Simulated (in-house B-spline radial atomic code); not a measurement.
# Ionising Cf8+ with different functionals

Computed with a B-spline radial code for spherical atoms: scalar-relativistic (spin-free X2C) Hamiltonian, Fermi nucleus of rms radius 5.84348 fm, spin-polarised at highest spin, spherical fractional occupations for the functionals, and exact exchange of hybrids averaged over the configuration. The ionisation energy is the difference of two self-consistent energies, [Rn] 5f4 → [Xe] 4f14 5d10 5f7 6s2 6p2, without Breit or QED terms; ε is the level of the shell that loses the electron (its least bound occupied spin orbital). The two configurations differ by more than the removed electron. There is no spin-orbit coupling in this Hamiltonian.

| method | rung | ΔSCF (eV) | -ε(6p) (eV) |
| --- | --- | --- | --- |
| PBE0 | global hybrid | 145.87 | 131.17 |
| B3LYP | global hybrid | 147.26 | 130.74 |
| TPSSh | global hybrid | 145.36 | 129.95 |
| BHandHLYP | global hybrid | 147.41 | 133.08 |
| r2SCAN0 | global hybrid | 145.30 | 131.61 |
| B97-1 | global hybrid | 146.73 | 130.83 |
| HSE06 | range-separated hybrid | 145.78 | 130.65 |
| wB97X | range-separated hybrid | 146.28 | 133.52 |
| CAM-B3LYP | range-separated hybrid | 147.44 | 132.63 |
| LC-wPBE | range-separated hybrid | 145.85 | 134.04 |

Q: Among the functionals, which spreads more, the ΔSCF values or the orbital energies?

A: The orbital energies: ΔSCF values span about 2.14 eV and the orbital energies 4.08 eV.

Q: How do they compare with the NIST value?

A: NIST lists 133 eV ± 6 (tabulated theory, ground level to ground level). Errors run from +12.30 to +14.44 eV. The correlated functionals all miss on the same side by more than they spread, so the cause is common to them (spin-orbit coupling, Breit-QED terms, multiplet and fine-structure energies, or a listed next ion that isn't the cheapest removal here) and closeness doesn't rank the functionals.

Run times: 10 timed runs behind this needed 0.56 to 3.6 s of wall time each (median 0.73 s), on one thread (processor not recorded).
